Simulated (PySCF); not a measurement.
PySCF input file for B2(mu-H)2(H)4 (B2H6), SMILES B.B (of the two monomers; the molecule is their bridged dimer), neutral, multiplicity 1, PBE/def2-TZVPD. The structure is a stationary point at B3LYP-D3(BJ)/def2-TZVP. The isomer is the one that the SMILES or the coordinates give; other isomers of the formula were not compared.

```python
import numpy as np
from pyscf import gto, scf, dft, lo
from pyscf.data import radii
from pyscf.prop.polarizability import rks as pol

mol = gto.M(
    atom='''
    B    -0.00000000    0.00000000    0.87905826
    B     0.00000000   -0.00000000   -0.87905826
    H     0.97414354    0.00000001    0.00000000
    H    -0.00000000    1.03632179    1.45650893
    H     0.00000001   -1.03632180    1.45650893
    H    -0.97414354   -0.00000001   -0.00000000
    H    -0.00000001    1.03632180   -1.45650893
    H     0.00000000   -1.03632179   -1.45650893
    ''',
    basis='def2-TZVPD',
    charge=0,
    spin=0,
    symmetry=True,
    max_memory=1600,
    verbose=4,
)
mf = dft.RKS(mol, xc='pbe').density_fit(auxbasis='def2-universal-jkfit')
mf.grids.level = 3
mf.conv_tol = 1e-10
mf.max_cycle = 100
mf.kernel()
mf.analyze()

# [left out here: the lines that compute and print the populations, bond orders and multipoles]
```

It prints:

```
[...]
MO #18 (B2u #3), energy= 0.095910392650183 occ= 0
MO #19 (B1u #4), energy= 0.104722345798759 occ= 0
MO #20 (B1u #5), energy= 0.110160054367773 occ= 0
MO #21 (B2g #2), energy= 0.117280243055523 occ= 0
MO #22 (Ag #7), energy= 0.132534985988359 occ= 0
MO #23 (B3u #3), energy= 0.137372158146216 occ= 0
MO #24 (Au #1), energy= 0.14769913240292 occ= 0
MO #25 (B1u #6), energy= 0.161039978892536 occ= 0
MO #26 (Ag #8), energy= 0.172663668500839 occ= 0
MO #27 (B2u #4), energy= 0.192518686091126 occ= 0
MO #28 (B1u #7), energy= 0.194056829192528 occ= 0
MO #29 (B3u #4), energy= 0.220142688438278 occ= 0
MO #30 (B3g #3), energy= 0.228934612611816 occ= 0
MO #31 (Ag #9), energy= 0.231525546760645 occ= 0
MO #32 (B1g #2), energy= 0.237257257155085 occ= 0
MO #33 (B1u #8), energy= 0.243455424429449 occ= 0
MO #34 (B2g #3), energy= 0.244760259107728 occ= 0
MO #35 (Ag #10), energy= 0.275025751671421 occ= 0
MO #36 (B2u #5), energy= 0.280278994443101 occ= 0
MO #37 (B3g #4), energy= 0.287355048020441 occ= 0
MO #38 (Ag #11), energy= 0.318439822365658 occ= 0
MO #39 (B2g #4), energy= 0.326176704378669 occ= 0
MO #40 (B1g #3), energy= 0.328664501604531 occ= 0
MO #41 (B3u #5), energy= 0.330004579488146 occ= 0
MO #42 (B3g #5), energy= 0.330724433392205 occ= 0
MO #43 (B3u #6), energy= 0.337089896556137 occ= 0
MO #44 (Au #2), energy= 0.34146165741909 occ= 0
MO #45 (B2u #6), energy= 0.347682734911236 occ= 0
MO #46 (B1u #9), energy= 0.366105398997668 occ= 0
MO #47 (Ag #12), energy= 0.400089429849368 occ= 0
MO #48 (B1u #10), energy= 0.41532682400101 occ= 0
MO #49 (B2u #7), energy= 0.430364608239573 occ= 0
MO #50 (B1u #11), energy= 0.455381602541799 occ= 0
MO #51 (Ag #13), energy= 0.456093638684241 occ= 0
MO #52 (B3g #6), energy= 0.496421469476105 occ= 0
MO #53 (B2u #8), energy= 0.501822536128984 occ= 0
MO #54 (B3u #7), energy= 0.510277502994896 occ= 0
MO #55 (B2g #5), energy= 0.52009105435621 occ= 0
MO #56 (B1u #12), energy= 0.534487062059956 occ= 0
MO #57 (Ag #14), energy= 0.553574335569376 occ= 0
MO #58 (B1u #13), energy= 0.612935573286356 occ= 0
MO #59 (Ag #15), energy= 0.62516481370989 occ= 0
MO #60 (B1g #4), energy= 0.632154296090123 occ= 0
MO #61 (B3g #7), energy= 0.63809437414366 occ= 0
MO #62 (B2g #6), energy= 0.646407145251651 occ= 0
MO #63 (Au #3), energy= 0.668406033874567 occ= 0
MO #64 (Ag #16), energy= 0.724091875319971 occ= 0
MO #65 (B3u #8), energy= 0.750459470567202 occ= 0
MO #66 (B1u #14), energy= 0.829170474153836 occ= 0
MO #67 (Ag #17), energy= 0.846026834381359 occ= 0
MO #68 (B2u #9), energy= 0.851944650063125 occ= 0
MO #69 (B3g #8), energy= 0.918904595387428 occ= 0
MO #70 (B1u #15), energy= 0.946811487327716 occ= 0
MO #71 (B2u #10), energy= 1.04922912238989 occ= 0
MO #72 (Ag #18), energy= 1.07639810033378 occ= 0
MO #73 (B3u #9), energy= 1.14525778926706 occ= 0
MO #74 (B1u #16), energy= 1.1592736999762 occ= 0
MO #75 (B3g #9), energy= 1.21908816927041 occ= 0
MO #76 (B2g #7), energy= 1.26916053701931 occ= 0
MO #77 (B1g #5), energy= 1.28833452416724 occ= 0
MO #78 (B1u #17), energy= 1.35607811117296 occ= 0
MO #79 (B3u #10), energy= 1.42969928060932 occ= 0
MO #80 (B2u #11), energy= 1.44021466603321 occ= 0
MO #81 (B2g #8), energy= 1.45328378561369 occ= 0
MO #82 (Ag #19), energy= 1.56619814360402 occ= 0
MO #83 (B2u #12), energy= 1.62241781973501 occ= 0
MO #84 (B3u #11), energy= 1.63689345455255 occ= 0
MO #85 (Ag #20), energy= 1.70862674619381 occ= 0
MO #86 (B2u #13), energy= 1.70911575093376 occ= 0
MO #87 (Au #4), energy= 1.73011549452685 occ= 0
MO #88 (B2g #9), energy= 1.75790775803808 occ= 0
MO #89 (B3g #10), energy= 1.80411787070764 occ= 0
MO #90 (B1u #18), energy= 1.80770737155577 occ= 0
MO #91 (Ag #21), energy= 1.81639964814283 occ= 0
MO #92 (Ag #22), energy= 1.88846735514979 occ= 0
MO #93 (B1g #6), energy= 1.88897442524408 occ= 0
MO #94 (Au #5), energy= 1.94852632506304 occ= 0
MO #95 (B1u #19), energy= 1.96055160314218 occ= 0
MO #96 (B3g #11), energy= 1.9771015954163 occ= 0
MO #97 (B3u #12), energy= 2.00243369307042 occ= 0
MO #98 (B1u #20), energy= 2.07134105165224 occ= 0
MO #99 (Ag #23), energy= 2.10044660468301 occ= 0
MO #100 (B3g #12), energy= 2.23707367141512 occ= 0
MO #101 (B3u #13), energy= 2.24554638020546 occ= 0
MO #102 (B2u #14), energy= 2.25321979382372 occ= 0
MO #103 (B2g #10), energy= 2.30786483510816 occ= 0
MO #104 (B1u #21), energy= 2.30997892455009 occ= 0
MO #105 (B1g #7), energy= 2.336402467048 occ= 0
MO #106 (B1g #8), energy= 2.35625838035424 occ= 0
MO #107 (Ag #24), energy= 2.4340411011467 occ= 0
MO #108 (Au #6), energy= 2.48720660049699 occ= 0
MO #109 (B2g #11), energy= 2.5272420056059 occ= 0
MO #110 (B2u #15), energy= 2.68355873618774 occ= 0
MO #111 (B1u #22), energy= 2.69897296350061 occ= 0
MO #112 (Ag #25), energy= 2.74718570562907 occ= 0
MO #113 (B3g #13), energy= 2.86369982202778 occ= 0
MO #114 (Ag #26), energy= 3.01901731466357 occ= 0
MO #115 (B1u #23), energy= 3.03115225682096 occ= 0
MO #116 (B3g #14), energy= 3.03887980632812 occ= 0
MO #117 (B2u #16), energy= 3.04887622017838 occ= 0
MO #118 (B3u #14), energy= 3.10472773970483 occ= 0
MO #119 (B2u #17), energy= 3.12038668771354 occ= 0
MO #120 (B2g #12), energy= 3.16752069669366 occ= 0
MO #121 (B3u #15), energy= 3.2569608832112 occ= 0
MO #122 (B3g #15), energy= 3.32178366567032 occ= 0
MO #123 (Ag #27), energy= 3.36182646558538 occ= 0
MO #124 (B1u #24), energy= 3.36608292264757 occ= 0
MO #125 (B1u #25), energy= 3.62169989020885 occ= 0
MO #126 (Ag #28), energy= 3.68418668311348 occ= 0
MO #127 (Ag #29), energy= 14.5612078993012 occ= 0
MO #128 (B1u #26), energy= 14.6229845213373 occ= 0
 ** Mulliken pop on meta-lowdin orthogonal AOs  **
 ** Mulliken pop  **
pop of  0 B 1s            1.99962
pop of  0 B 2s            0.85200
pop of  0 B 3s            0.00389
pop of  0 B 4s            0.00033
pop of  0 B 5s            0.00008
pop of  0 B 6s            0.00025
pop of  0 B 2px           0.50751
pop of  0 B 2py           1.07006
pop of  0 B 2pz           0.78599
pop of  0 B 3px           0.00709
pop of  0 B 3py           0.00443
pop of  0 B 3pz           0.00625
pop of  0 B 4px           0.00000
pop of  0 B 4py           0.00031
pop of  0 B 4pz           0.00064
pop of  0 B 3dxy          0.00000
pop of  0 B 3dyz          0.00024
pop of  0 B 3dz^2         0.00388
pop of  0 B 3dxz          0.00244
pop of  0 B 3dx2-y2       0.00108
pop of  0 B 4dxy          0.00000
pop of  0 B 4dyz          0.00071
pop of  0 B 4dz^2         0.00011
pop of  0 B 4dxz          0.00041
pop of  0 B 4dx2-y2       0.00030
pop of  0 B 5dxy          0.00000
pop of  0 B 5dyz          0.00021
pop of  0 B 5dz^2         0.00047
pop of  0 B 5dxz          0.00062
pop of  0 B 5dx2-y2       0.00011
pop of  0 B 4f-3          0.00008
pop of  0 B 4f-2          0.00000
pop of  0 B 4f-1          0.00009
pop of  0 B 4f+0          0.00054
pop of  0 B 4f+1          0.00041
pop of  0 B 4f+2          0.00203
pop of  0 B 4f+3          0.00000
pop of  1 B 1s            1.99962
pop of  1 B 2s            0.85200
pop of  1 B 3s            0.00389
pop of  1 B 4s            0.00033
pop of  1 B 5s            0.00008
pop of  1 B 6s            0.00025
pop of  1 B 2px           0.50751
pop of  1 B 2py           1.07006
pop of  1 B 2pz           0.78599
pop of  1 B 3px           0.00709
pop of  1 B 3py           0.00443
pop of  1 B 3pz           0.00625
pop of  1 B 4px           0.00000
pop of  1 B 4py           0.00031
pop of  1 B 4pz           0.00064
pop of  1 B 3dxy          0.00000
pop of  1 B 3dyz          0.00024
pop of  1 B 3dz^2         0.00388
pop of  1 B 3dxz          0.00244
pop of  1 B 3dx2-y2       0.00108
pop of  1 B 4dxy          0.00000
pop of  1 B 4dyz          0.00071
pop of  1 B 4dz^2         0.00011
pop of  1 B 4dxz          0.00041
pop of  1 B 4dx2-y2       0.00030
pop of  1 B 5dxy          0.00000
pop of  1 B 5dyz          0.00021
pop of  1 B 5dz^2         0.00047
pop of  1 B 5dxz          0.00062
pop of  1 B 5dx2-y2       0.00011
pop of  1 B 4f-3          0.00008
pop of  1 B 4f-2          0.00000
pop of  1 B 4f-1          0.00009
pop of  1 B 4f+0          0.00054
pop of  1 B 4f+1          0.00041
pop of  1 B 4f+2          0.00203
pop of  1 B 4f+3          0.00000
pop of  2 H 1s            0.80838
pop of  2 H 2s            0.00687
pop of  2 H 3s            0.00214
pop of  2 H 2px           0.00349
pop of  2 H 2py           0.00001
pop of  2 H 2pz           0.00001
pop of  2 H 3px           0.00024
pop of  2 H 3py           0.00122
pop of  2 H 3pz           0.00039
pop of  3 H 1s            0.95339
pop of  3 H 2s            0.00311
pop of  3 H 3s            0.00133
pop of  3 H 2px           0.00024
pop of  3 H 2py           0.00069
pop of  3 H 2pz           0.00109
pop of  3 H 3px           0.00106
pop of  3 H 3py           0.00057
pop of  3 H 3pz           0.00105
pop of  4 H 1s            0.95339
pop of  4 H 2s            0.00311
pop of  4 H 3s            0.00133
pop of  4 H 2px           0.00024
pop of  4 H 2py           0.00069
pop of  4 H 2pz           0.00109
pop of  4 H 3px           0.00106
pop of  4 H 3py           0.00057
pop of  4 H 3pz           0.00105
pop of  5 H 1s            0.80838
pop of  5 H 2s            0.00687
pop of  5 H 3s            0.00214
pop of  5 H 2px           0.00349
pop of  5 H 2py           0.00001
pop of  5 H 2pz           0.00001
pop of  5 H 3px           0.00024
pop of  5 H 3py           0.00122
pop of  5 H 3pz           0.00039
pop of  6 H 1s            0.95339
pop of  6 H 2s            0.00311
pop of  6 H 3s            0.00133
pop of  6 H 2px           0.00024
pop of  6 H 2py           0.00069
pop of  6 H 2pz           0.00109
pop of  6 H 3px           0.00106
pop of  6 H 3py           0.00057
pop of  6 H 3pz           0.00105
pop of  7 H 1s            0.95339
pop of  7 H 2s            0.00311
pop of  7 H 3s            0.00133
pop of  7 H 2px           0.00024
pop of  7 H 2py           0.00069
pop of  7 H 2pz           0.00109
pop of  7 H 3px           0.00106
pop of  7 H 3py           0.00057
pop of  7 H 3pz           0.00105
 [note: PySCF takes these on meta-Lowdin orbitals]
 ** Mulliken atomic charges  **
charge of    0B =     -0.25220
charge of    1B =     -0.25220
charge of    2H =      0.17726
charge of    3H =      0.03747
charge of    4H =      0.03747
charge of    5H =      0.17726
charge of    6H =      0.03747
charge of    7H =      0.03747
Dipole moment(X, Y, Z, Debye): -0.00000, -0.00000,  0.00000
Mulliken charges [-0.2621 -0.2621  0.2237  0.0192  0.0192  0.2237  0.0192  0.0192] spin [0. 0. 0. 0. 0. 0. 0. 0.]
lowdin charges [-0.1635 -0.1635  0.074   0.0447  0.0447  0.074   0.0447  0.0447] spin [0. 0. 0. 0. 0. 0. 0. 0.]
meta_lowdin charges [-0.2522 -0.2522  0.1773  0.0375  0.0375  0.1773  0.0375  0.0375] spin [0. 0. 0. 0. 0. 0. 0. 0.]
IAO charges [-0.2512 -0.2512  0.1692  0.041   0.041   0.1692  0.041   0.041 ] spin [0. 0. 0. 0. 0. 0. 0. 0.]
bond order B1-B2: Mayer -0.225, Wiberg (Lowdin) 1.113
bond order B1-H3: Mayer 0.426, Wiberg (Lowdin) 0.510
bond order B2-H3: Mayer 0.426, Wiberg (Lowdin) 0.510
bond order B1-H4: Mayer 1.137, Wiberg (Lowdin) 0.816
bond order B2-H4: Mayer -0.130, Wiberg (Lowdin) 0.156
bond order B1-H5: Mayer 1.137, Wiberg (Lowdin) 0.816
bond order B2-H5: Mayer -0.130, Wiberg (Lowdin) 0.156
bond order H4-H5: Mayer -0.014, Wiberg (Lowdin) 0.117
bond order B1-H6: Mayer 0.426, Wiberg (Lowdin) 0.510
bond order B2-H6: Mayer 0.426, Wiberg (Lowdin) 0.510
bond order H3-H6: Mayer 0.021, Wiberg (Lowdin) 0.103
bond order B1-H7: Mayer -0.130, Wiberg (Lowdin) 0.156
bond order B2-H7: Mayer 1.137, Wiberg (Lowdin) 0.816
bond order B1-H8: Mayer -0.130, Wiberg (Lowdin) 0.156
bond order B2-H8: Mayer 1.137, Wiberg (Lowdin) 0.816
bond order H7-H8: Mayer -0.014, Wiberg (Lowdin) 0.117
dipole / D [0. 0. 0.] traceless quadrupole (Buckingham) / D A [[ 3.5243  0.     -0.    ]
 [ 0.     -1.0269 -0.    ]
 [-0.     -0.     -2.4974]]
ESP charges [-0.2401 -0.2401  0.2426 -0.0013 -0.0013  0.2426 -0.0013 -0.0013]
Isotropic polarizability 34.6492359767
Polarizability anisotropy 11.101627786
```

Self-consistency was reached. Mayer and Wiberg (Löwdin) bond orders depend strongly on the basis and are unreliable with diffuse functions such as those of def2-TZVPD: the two disagree for B–B (-0.225 against 1.113), and the negative Mayer values are no evidence of antibonding.

Cost: very roughly 12 core-seconds.
